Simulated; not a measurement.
One geometry of Ga(TeMe2)H3 (C2H9GaTe), several levels of theory.

```yaml
crystal:
  periodic: [false, false, false]
  atoms:
    - {symbol: Ga, position_ang: [0.581646, 0.851268, -1.977616]}
    - {symbol: Te, position_ang: [0.567125, 0.822657, 0.814536]}
    - {symbol: C, position_ang: [1.049331, -1.285850, 0.966979]}
    - {symbol: C, position_ang: [-1.574905, 0.513693, 0.946715]}
    - {symbol: H, position_ang: [0.500824, -1.816256, 0.166910]}
    - {symbol: H, position_ang: [0.775581, -1.659020, 1.970426]}
    - {symbol: H, position_ang: [2.138956, -1.381566, 0.804989]}
    - {symbol: H, position_ang: [-1.863570, -0.202152, 0.155197]}
    - {symbol: H, position_ang: [-1.836407, 0.140216, 1.953318]}
    - {symbol: H, position_ang: [-2.053912, 1.493070, 0.762387]}
    - {symbol: H, position_ang: [2.147836, 0.782618, -2.230802]}
    - {symbol: H, position_ang: [-0.167231, 2.233966, -2.205259]}
    - {symbol: H, position_ang: [-0.265264, -0.492645, -2.127779]}
basis:
  gaussian: {orbitals: def2-TZVP, initial_orbitals: start.molden}
hamiltonian: {xc: {name: wB97M-V}}
scf: {omitted_lower_state_checks: [starts]}
output: {orbitals: {seedname: orbitals}}
```

The file start.molden holds the orbitals of an earlier run on this structure, at another level or in another basis.

```sh
$ dft run in.yaml --threads 2 --pin off --events-out ev --progress --plain --max-ram 32768MiB --backend cpu
```

Shortened log:

```
Functional definition: wB97M-V
1570 factors; their error is unknown
426 factors; integrals over basis functions are off by at most 7.7e-6 eV
mean field evaluation 1: about -61886.9004 eV, gradient 1.0e1 eV
mean field evaluation 2: about -61887.0063 eV, gradient 1.3e-1 eV
mean field evaluation 4: about -61887.1354 eV, gradient 4.1e-4 eV
mean field -61887.13540727 eV, -2274.3102776103 hartree, gradient 9.1e-6 eV, S^2 0.000000; 0 other end points of the search recorded, 0 dependent functions left out
reference -61887.13546718 eV, -2274.3102798117 hartree; 38, 38 occupied and 176, 176 virtual orbitals, 1570 factors
Total energy: -61887.13546718 eV, -2274.3102798117 hartree
Checks for a lower state left out: starts
```

Hardware: 2 threads of AMD EPYC 7R13 on a shared host. Wall time 14 s, peak host memory 0.87 GiB.

First input, but with `hamiltonian: {xc: pbe}`, `correlation: {method: rpa}` and without the key `output` (abridged; 8.5 s):

```
Functional definition: PBE
mean field -61881.12680054 eV, -2274.0894653856 hartree, gradient 3.0e-6 eV, S^2 0.000000
15 core orbitals not correlated: weight in the atoms' cores, before any rotation towards them, 1.000 or more for the frozen orbitals, at most 0.000 for the correlated occupied ones
Total energy: -61845.17277967 eV, -2272.7681794893 hartree
Checks for a lower state left out: starts
```

As the first input, with `hamiltonian: {xc: r2scan, dispersion: d4}` (abridged; 6 s):

```
Functional definition: r2SCAN
mean field -61893.82797076 eV, -2274.5562247820 hartree, gradient 2.4e-5 eV, S^2 0.000000
Total energy: -61893.90795100 eV, -2274.5591640017 hartree
Checks for a lower state left out: starts
```

The first input with `hamiltonian: {xc: {name: wB97X-V}}` (abridged; 13 s):

```
Functional definition: wB97X-V
mean field -61886.84980688 eV, -2274.2997819895 hartree, gradient 1.8e-5 eV, S^2 0.000000
Total energy: -61886.84980441 eV, -2274.2997818985 hartree
Checks for a lower state left out: starts
```

First input, but with `correlation: {method: ccsd_t}` and without the key `hamiltonian` (abridged; 5.5 s, on the card):

```
Functional definition: HF
mean field -61803.14987223 eV, -2271.2238661247 hartree, gradient 2.6e-6 eV, S^2 0.000000
15 core orbitals not correlated: weight in the atoms' cores, before any rotation towards them, 1.000 or more for the frozen orbitals, at most 0.000 for the correlated occupied ones
second order -28.98000405 eV of doubles, -0.00000000 eV of singles
cycle   1  -28.46361763 eV  change    5.2e-1 eV  update   1.3e-1
cycle   2  -29.37333936 eV  change   -9.1e-1 eV  update   3.8e-2
cycle   3  -29.49880266 eV  change   -1.3e-1 eV  update   1.8e-2
cycle   4  -29.48052058 eV  change    1.8e-2 eV  update   4.4e-3
cycle   5  -29.48122010 eV  change   -7.0e-4 eV  update   1.9e-3
cycle   6  -29.48183350 eV  change   -6.1e-4 eV  update   5.5e-4
cycle   7  -29.48132113 eV  change    5.1e-4 eV  update   2.3e-4
cycle   8  -29.48129075 eV  change    3.0e-5 eV  update   8.0e-5
cycle   9  -29.48135904 eV  change   -6.8e-5 eV  update   3.1e-5
cycle  10  -29.48134026 eV  change    1.9e-5 eV  update   1.1e-5
perturbative correction -0.98019326 eV, -0.0360214379 hartree
Total energy: -61833.61140574 eV, -2272.3433068339 hartree
Checks for a lower state left out: starts
```

The first input with `hamiltonian: {xc: pbe0, dispersion: d4}` (abridged; 6 s):

```
Functional definition: PBE0
mean field -61883.20838571 eV, -2274.1659622297 hartree, gradient 1.0e-5 eV, S^2 0.000000
Total energy: -61883.49238663 eV, -2274.1763990709 hartree
Checks for a lower state left out: starts
```

The first input with `gaussian: {orbitals: def2-SVP, initial_orbitals: start.molden}`, `hamiltonian: {xc: pbe0, dispersion: d4}` (abridged; 3.3 s):

```
Functional definition: PBE0
mean field -61873.72015608 eV, -2273.8172762222 hartree, gradient 3.6e-5 eV, S^2 0.000000
Total energy: -61874.00415309 eV, -2273.8277129196 hartree
Checks for a lower state left out: starts
```

Geometry: PBE-D4/def2-SVP.

In the def2 sets Te takes a core potential; there is no spin–orbit coupling. Correlated methods freeze 15 core orbitals; core or outer-core shells of Ga, Te are correlated, in sets that lack core-valence functions.
